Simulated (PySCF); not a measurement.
## A survey of $^{33}$S NMR shifts

A single conformation, no relativistic terms, rapidly exchanging positions averaged, in vacuum. Geometry: GFN2-xTB; σ from GIAO-PBE0/pcSseg-1; PySCF.

Shieldings were converted by a linear fit to measured shifts: $^{33}$S (scatter 33.3 ppm rms vs sulfate, solution or neat liquid). Occasional misses reach two or three times the rms, and more in compound classes unlike the fitted ones.

Question: Give the $^{33}$S shifts of `C#C[SiH2]SCC(F)(F)F`, `FC(F)CS`.

Answer: 
```csv
compound,environment,δ (ppm)
C#C[SiH2]SCC(F)(F)F,"sulfur bonded to C, Si",-478
FC(F)CS,thiol sulfur,-461
```

Question: Match the shifts -25, -210, -440 ppm to `C#C[Si@H](F)SCC(F)F`, `FC(F)(F)C1=CSC[SiH2]1`, `CC(C)(C)c1pc(Cl)cs1`.

Answer: -25: CC(C)(C)c1pc(Cl)cs1 (aromatic ring sulfur); -210: FC(F)(F)C1=CSC[SiH2]1 (sulfide sulfur); -440: C#C[Si@H](F)SCC(F)F (sulfur bonded to C, Si).

Time and hardware: 5 timed runs behind this (PBE0/pcSseg-1 NMR shielding; inputs of 9 to 20 atoms) needed 7.9 to 70 s of wall time each (median 49 s), on one thread of Arm Neoverse N1 or Intel Xeon at 2.7 GHz (where recorded). Some hosts were shared with other jobs.
